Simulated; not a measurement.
Reactions of BH$_{5}$InNOS, SMILES `[NH2][In]([OH])[BH]S`.

Calculated with an electronic-structure code (gas phase, PBE0-D4/def2-TZVP geometries, no zero-point term in ΔE). CCSD(T)/CBS is the MP2 limit (def2-TZVPP, def2-QZVPP) plus CCSD(T) − MP2 in def2-TZVPP, frozen cores. This one scheme is used for every species, atoms too. For atomizations the MP2-based limit and the directly extrapolated one differ by several kJ/mol either way, and by 10 to 25 for some Ge, Se and Sn compounds, so smaller differences from it don't rank the levels. Open shells (•) are unrestricted, without spin–orbit coupling. Spin–orbit coupling would lower the free atoms: a little for B, O, S; strongly for In. def2 core potentials past Kr. Bonds to Br, In are less sure, by a few kJ/mol each and by 10 to 20 or more in all where they break to atoms, as the def2 sets lack core-valence functions. Scalar relativity is left out up to krypton. One conformer a species, not always the lowest.

(1) Order these by ΔE at CCSD(T)/CBS, lowest first. (An estimate is asked.)
A. `[NH2][In]([OH])[BH]S` + HBr → `[NH2][In]([OH])[Br]` + `BS`
B. `[NH2][In]([OH])[BH]S` + `BCS` → `[NH2][In]([OH])[SH]` + `BCBS`
C. `[NH2][In]([OH])[BH]S` + `O[SiH3]` → `[SiH3]OBS` + `[NH2][InH][OH]`
D. `[NH2][In]([OH])[BH]S` + `O[SiH3]` → `[NH2][In]([OH])[O][SiH3]` + `BS`
E. `[NH2][In]([OH])[BH]S` → B• + 5 H• + In• + N• + O• + S•
F. `[NH2][In]([OH])[BH]S` + `CSC(=O)O` → `CSBS` + `[NH2][In]([OH])[C](=O)O`
G. `[NH2][In]([OH])[BH]S` + H₂ → `[NH2][InH][OH]` + `BS`

Largest T1 diagnostic: 0.017, for `[NH2][In]([OH])[C](=O)O`.

Answers

(1) B (-1.64 eV), A (-1.35 eV), C (-1.15 eV), F (-0.73 eV), D (-0.43 eV), G (-0.14 eV), E (+32.81 eV).

Wall-clock times of runs on species here (2 to 11 atoms): PBE0-D4/def2-TZVPP single point (15 runs), 0.05 to 9.6 s each on 2 to 4 threads; PBE0-D4/def2-TZVP vibrational analysis (15 runs), 0.15 s to 5.5 min each on 2 to 4 threads, plus one NVIDIA H100 GPU for 2 of the runs. They ran on various AMD EPYC, Arm Neoverse and Intel Xeon processors (where recorded). Some hosts and some GPUs were shared, so the times are rough. The program was a development build.
